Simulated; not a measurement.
All-electron atom: Cr2+ in [Ar] 3d3.5 4f0.5 (fractional occupations, a model configuration). Method: scalar-relativistic Kohn-Sham, PBEsol, spin-polarised, spherical densities, finite nucleus; open shells are filled with parallel spins first; Fermi nuclear charge, rms radius 3.6452 fm; computed with a radial shooting solver on a logarithmic mesh with Libxc functionals.

Radial electron density D(r) = 4 pi r^2 rho(r):

r (bohr)  D(r) (e/bohr)  spin D(r)
0.004345          1.936  -0.000169
0.005018          2.489  -0.000218
0.005842          3.228  -0.000282
0.006747          4.104  -0.000359
0.007791          5.183  -0.000453
0.008998          6.495  -0.000567
0.01048           8.163  -0.000712
0.0121            10.03  -0.000875
0.01397           12.18   -0.00106
0.01614           14.58   -0.00127
0.01878           17.34   -0.00151
0.02169           20.05   -0.00176
0.02505           22.72   -0.00201
0.02893           25.14   -0.00225
0.03368           27.17   -0.00250
0.0389            28.39   -0.00273
0.04493           28.73   -0.00297
0.05189           28.14   -0.00324
0.05992           26.77   -0.00355
0.06976           24.82   -0.00386
0.08056           23.08   -0.00386
0.09304           22.05   -0.00290
0.1075            22.24   0.000534
0.1251            23.94    0.00997
0.1445            26.61     0.0295
0.1668            29.44     0.0671
0.1927            31.25      0.133
0.2243            30.91      0.248
0.2591            28.03      0.416
0.2992            23.16      0.652
0.3455            17.62      0.965
0.4022            12.84       1.37
0.4645            10.54       1.81
0.5365            10.51       2.25
0.6196            11.81       2.63
0.7213            13.07       2.88
0.833             13.02       2.92
0.962             11.49       2.76
1.111             8.955       2.43
1.283             6.183       1.98
1.494             3.696       1.46
1.725             2.039       1.00
1.992             1.026      0.623
2.301            0.4787      0.350
2.679            0.2043      0.174
3.093           0.09723     0.0913
3.573           0.06325     0.0624
4.126           0.06567     0.0656
4.803           0.08284     0.0828
5.547           0.09700     0.0970
6.406           0.09723     0.0972
7.398           0.07749     0.0775
8.613           0.04646     0.0465
9.947           0.02225     0.0222
11.49          0.008110    0.00811
13.27          0.002117    0.00212
15.44         0.0003344   0.000334

D(r) has 4 maxima, at r = 0.0442, 0.204, 0.775, 6.01 bohr, and minima at 0.0984, 0.499, 3.78 bohr, inside which lie 2.13, 10.56, 21.54 electrons.

Run time: the run behind this took 0.13 s on one thread (processor not recorded).
